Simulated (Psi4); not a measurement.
The aim was a calculation of CH₃O₂ (SMILES O=C[OH2+]), charge +1, singlet, at a GFN2-xTB geometry with Psi4 1.11 with BLYP/6-311G**.

Input for Psi4:
```
memory 2 GB

molecule {
1 1
  O    -0.99670430   -0.48679131   -0.02050171
  C     0.16260915    0.52937802   -0.00703074
  O     1.22437017    0.11575511    0.11238354
  H    -0.70362568   -1.42889272   -0.05203392
  H    -0.30185128    1.51257374   -0.07705403
  H    -1.79150481   -0.29165963   -0.56378237
}

set basis 6-311g**

enrgy('blyp')
print_variables()
```

It wrote (shortened):

```
Traceback (most recent call last):
  File "psi4", line 375, in <module>
  File "<string>", line 26, in <module>

NameError: name 'enrgy' is not defined

Printing out the relevant lines from the Psithon --> Python processed input file:
      H    -0.30185128    1.51257374   -0.07705403
      H    -1.79150481   -0.29165963   -0.56378237
    """)
    core.IO.set_default_namespace("")
    core.set_global_option("BASIS", "6-311g**")
--> enrgy('blyp')
    print_variables()

!--------------------------------!
!                                !
!  name 'enrgy' is not defined   !
!                                !
!--------------------------------!
```

**Question.** Why isn't this the intended calculation, and what should change?

**Answer.** The driver's name is misspelt. The program stops before any SCF cycle: `NameError: name 'enrgy' is not defined`. Mend: energy(...).
```diff
-enrgy('blyp')
+energy('blyp')
 print_variables()
```
The mended run converges to -190.04984 Eh.
